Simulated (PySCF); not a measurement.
Values are calculated unless marked as measured or tabulated.
## Si3GeBH10O

The system: Si3GeBH10O, a small molecule (built as: Si site whose three back bonds go to OSiH3, GeH3, BHSiH3); neutral, doublet. The structure, one conformer, was relaxed in the gas phase by PBE0-D3(BJ)/def2-SVP. No frequency run checks that it is a minimum.

SMILES: [SiH3]B[Si]([GeH3])O[SiH3]

```xyz
16

Si   -0.218   -0.815   -0.341
O     0.864   -0.571    0.879
Si    1.668    0.519    1.862
Ge   -0.346   -3.167   -0.650
B    -1.143    0.598   -1.230
Si   -0.930    2.533   -0.771
H     2.587   -0.268    2.731
H     0.685    1.258    2.703
H     2.453    1.470    1.026
H    -0.831   -3.828    0.654
H    -1.328   -3.495   -1.787
H     1.046   -3.726   -0.993
H    -1.890    0.240   -2.112
H    -2.242    3.154   -0.389
H     0.010    2.772    0.375
H    -0.397    3.315   -1.936
```
Atom numbers follow the order of the file, from 1.

EPR values by unrestricted B3LYP, IGLO-III on B O Si, def2-TZVP-core on Ge, pcH-1 on H (-core: s and p functions uncontracted, three tight s functions added).

Predict g and the largest hyperfine couplings. Where does the spin sit?

g = 2.0015, 2.0020, 2.0037. The spin sits on Si1 (61 %, bonded to 1 B + 1 Ge + 1 O), B5 (38 %, bonded to 2 Si + 1 H) by Mulliken populations.
| atom | isotope | isotropic (MHz) | dipolar, principal values (MHz) |
| --- | --- | --- | --- |
| Si1 | 29Si | -38.4 | -98.6, 48.1, 50.5 |
| B5 | 11B | 10.7 | -19.3, -18.5, 37.8 |
| H16 | 1H | 31.3 | -1.6, -1.0, 2.6 |
| H13 | 1H | -23.7 | -10.1, 0.2, 9.9 |
| H14 | 1H | 27.4 | -1.5, -1.1, 2.6 |
| O2 | 17O | -7.2 | -18.1, 8.7, 9.4 |

How do the isotropic couplings move with BHandHLYP?

Si1 -38.4 to -54.8 MHz, B5 10.7 to 3.5 MHz, H16 31.3 to 26.9 MHz, H13 -23.7 to -23.0 MHz.

Hyperfine couplings lack scalar relativity, which matters from Cu on.

The 2 runs behind this took 6.1 min in all, one thread each of Intel Xeon 6975P-C on a shared host, launched as `OMP_NUM_THREADS=1 python cluster_run.py task.json out`.
